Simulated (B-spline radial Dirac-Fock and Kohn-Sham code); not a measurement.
Core and valence levels of Po⁸³⁺

System: Po⁸³⁺, configuration 1s1; nuclear rms radius 5.5628 fm (A = 209).

These are calculated numbers from a radial B-spline solver; the model is Dirac-Fock ΔSCF + Breit + QED. The model has no electron correlation. Energies are counted from the vacuum level.

All terms are in eV, carry their sign (relaxation lowers the binding energy) and add up to the binding energy; ⟨r⟩ is the mean radius of the orbital in the initial state.

```
subshell  −ε (Koopmans)  relaxation  Breit      QED  binding energy  ⟨r⟩ (bohr)
  K (1s)       107175.3        0.00   0.00  -193.49        106981.8       0.015
```

For the deepest level, K (1s), the Breit terms make up 0.000 % of the binding energy, QED -0.181 % and orbital relaxation 0.000 %.

Going to the tabulated ground configuration of the next ion removes an electron from K (1s), computed at 106981.8 eV. NIST lists 106983.4 ± 0.5 eV as the ionisation energy of this species (theoretical), +1.56 eV from the computed value.
